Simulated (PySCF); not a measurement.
**Gas-phase basicity (−ΔG): calculation against experiment**

Computed at ωB97X-D3(BJ)/def2-TZVP // PBE0-D3(BJ)/def2-SVP with PySCF (density fitting, grid level 2). Zero-point and thermal terms (298.15 K, 1 bar) come from unscaled PBE0-D3(BJ)/def2-SVP harmonic frequencies, with soft modes damped to free rotors in the entropy.

```jsonl
{"molecule": "1,1,1,3,3,3-hexafluoro-2-propanol, OC(C(F)(F)F)C(F)(F)F (C3H2F6O)", "computed / kJ/mol": "643", "measured / kJ/mol": "656", "difference": "-13"}
{"molecule": "1,2,4-trifluorobenzene, Fc1ccc(F)c(F)c1 (C6H3F3)", "computed / kJ/mol": "720", "measured / kJ/mol": "699", "difference": "21"}
{"molecule": "4-fluorotoluene, Cc1ccc(F)cc1 (C7H7F)", "computed / kJ/mol": "751", "measured / kJ/mol": "736", "difference": "15"}
{"molecule": "ethylene carbonate, O=C1OCCO1 (C3H4O3)", "computed / kJ/mol": "797", "measured / kJ/mol": "784", "difference": "12"}
{"molecule": "CCOCC (C4H10O)", "computed / kJ/mol": "806", "measured / kJ/mol": "801", "difference": "5"}
{"molecule": "N-methylformamide, CNC=O (C2H5NO)", "computed / kJ/mol": "839", "measured / kJ/mol": "820", "difference": "18"}
```

Measured values: NIST Chemistry WebBook, evaluated or the median of agreeing entries. Evaluated proton affinities, basicities and acidities carry uncertainties of about 8 kJ/mol, some more. Mean signed difference 9.8 kJ/mol, mean absolute 14.0 kJ/mol, over these rows.

Q: What do calculation and experiment give for `C=O` (CH2O)?

A: Computed 690 kJ/mol, measured 683 kJ/mol.

Differences come from unrounded values, so a last digit can differ from that of the printed terms.

Cost: 7 timed runs behind this (inputs of 4 to 15 atoms) took 17 s to 64 min of wall time each (median 11 min), on one thread of various AMD EPYC and Arm Neoverse processors. The hosts were shared with other jobs.
